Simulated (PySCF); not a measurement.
Cm⁵⁴⁺: ionisation energy

Cm⁵⁴⁺ [Kr] 4d6 (5D) → Cm⁵⁵⁺ [Kr] 4d5 (6S), as a difference of total energies. All numbers are calculated (PySCF 2.14, the spin-free X2C one-electron Hamiltonian (Gaussian nucleus), in an even-tempered Gaussian basis (18 s from 7.7 bohr⁻², ratio 2.5; 14 p from 10 bohr⁻², ratio 2.5; 8 d from 10 bohr⁻², ratio 2.5; 4 f from 45 bohr⁻², ratio 2.7; 3 g from 67 bohr⁻², ratio 2.7)). Correlated levels: outer shells: [Ar] 3d10 frozen; virtual orbitals above 40 to 60 times the deepest correlated orbital energy dropped. The calculations carry no spin-orbit coupling.

```tsv
method	ionisation energy (eV)
UHF	3303.1
LDA	3306.9
PBE	3307.0
PBE0	3306.6
r2SCAN	3305.8
MP2 (outer shells)	3303.4
SCS-MP2 (outer shells)	3303.6
```

Spin-orbit coupling is strong in these open shells (close to jj coupling). The scalar numbers leave it out and a first-order estimate fails, so it can dominate the gap to the real levels.

Breit and QED terms and the two-electron picture change are absent.

For comparison: 3284 ± 5 eV (theoretical estimate listed by NIST; NIST Atomic Spectra Database, ionization energies).
